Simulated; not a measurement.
Q: Coulomb parameter of the 6d shell of the dubnium ion Db+ in the model configuration [Rn] 5f14 6d3 7s1, as a second difference U = [E(n + 0.25) + E(n - 0.25) - 2 E(n)] / (0.25)^2 with all orbitals relaxed. "Bare": the charge of the atom changes with n. "Screened": the 7s shell takes up the change at fixed total charge, which measures U(6d,6d) + U(7s,7s) - 2 U(6d,7s). Calculated with a radial shooting solver on a logarithmic mesh with Libxc functionals: scalar-relativistic Kohn-Sham, LDA (Slater exchange, Perdew-Wang correlation), spin-unpolarised, spherical densities, point nucleus. Estimate both.

A: U(bare) = 8.243 eV, U(screened by 7s) = 0.275 eV, against the Slater integral F0(6d,6d) = 10.554 eV with frozen orbitals.

Time and hardware: 5 timed runs behind this took 0.28 to 0.29 s of wall time each (median 0.28 s), on one thread (processor not recorded).
